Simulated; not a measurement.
Reactions of `C[S][AlH][CH2]F`.

Computed with an electronic-structure code on PBE0-D4/def2-TZVP structures; ΔE is electronic, products minus reactants. CCSD(T)/CBS adds triple-zeta CCSD(T) − MP2 to the extrapolated MP2 energy (def2 sets, frozen cores). This one scheme is used for every species, atoms too. DFT in def2-TZVPP. No spin–orbit coupling; open shells (•) take unrestricted orbitals. Spin–orbit coupling would lower the free atoms: a little for Al, C, F, S. def2 core potentials past Kr. Bonds to In, Sn are less sure, by a few kJ/mol each and by 10 to 20 or more in all where they break to atoms, as the def2 sets lack core-valence functions. One conformer a species, not always the lowest.

```csv
reaction,CCSD(T)/CBS(def2) (kJ/mol)
`C[S][AlH][CH2]F` + H₂O → `C[S][AlH][OH]` + fluoromethane,-159
`C[S][AlH][CH2]F` + H–F → `C[S][AlH][F]` + fluoromethane,-208
`C[S][AlH][CH2]F` + `F[SiH2][SnH3]` → `C[S][AlH][F]` + `FC[SiH2][SnH3]`,-72
`C[S][AlH][CH2]F` + `C[O][InH2]` → `C[S][AlH][O][InH2]` + `CCF`,-256
`C[S][AlH][CH2]F` + HCl → `C[S][AlH][Cl]` + fluoromethane,?
`C[S][AlH][CH2]F` → `C[S][AlH2]` + `[CH]F`,376
`C[S][AlH][CH2]F` + `C=CF` → `F/C=C\CF` + `C[S][AlH2]`,?
`C[S][AlH][CH2]F` → Al• + 2 C• + F• + 6 H• + S•,3792
`C[S][AlH][CH2]F` + CH₃OH → `C[O][AlH][CH2]F` + CH₃SH,-24
`C[S][AlH][CH2]F` + H₂ → `[CH3][AlH][S]C` + H–F,?
```

Fill in the missing values. (An estimate is asked.)

The program gave: `C[S][AlH][CH2]F` + HCl → `C[S][AlH][Cl]` + fluoromethane: -189.7 kJ/mol; `C[S][AlH][CH2]F` + `C=CF` → `F/C=C\CF` + `C[S][AlH2]`: +4.2 kJ/mol; `C[S][AlH][CH2]F` + H₂ → `[CH3][AlH][S]C` + H–F: -144.1 kJ/mol.

Largest T1 diagnostic: 0.018, for Al•.

Wall times of runs on species here (2 to 11 atoms): PBE0-D4/def2-TZVPP single point (22 runs), 0.05 to 4.7 s each; PBE0-D4/def2-TZVP vibrational analysis (19 runs), 0.15 s to 4.1 min each. They ran on 2 to 4 threads of various AMD EPYC, Arm Neoverse and Intel Xeon processors (where recorded). Some hosts were shared, so the times are rough. The program was a development build.
